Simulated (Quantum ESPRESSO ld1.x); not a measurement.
Task: Np XLV, configuration [Kr] 4d10 4f3. Method: Dirac Kohn-Sham, LDA (Slater exchange, Perdew-Zunger correlation), spin-unpolarised, spherical densities, point nucleus; open shells are shared between the two j in proportion to 2j + 1; computed with ld1.x of Quantum ESPRESSO 7.5.

Spin-orbit splittings of the eigenvalues, e(l+1/2) - e(l-1/2), with zeta = 2 splitting/(2l+1) and mean radii in bohr:

shell  occ.  splitting (eV)  zeta (eV)  <r> j=l-1/2  <r> j=l+1/2
2p        6            4039       2692      0.04494      0.05531
3p        6           944.6      629.7       0.1353       0.1534
3d       10           190.9      76.34       0.1322       0.1375
4p        6           285.5      190.3       0.2956       0.3254
4d       10           56.23      22.49       0.3146       0.3227
4f        3               ?          ?       0.2953       0.2989

Estimate the 4f splitting.

Result: 16.80 eV (zeta = 4.800 eV).

Time and hardware: the calculation behind this took 1.3 s of wall time on one thread (processor not recorded).
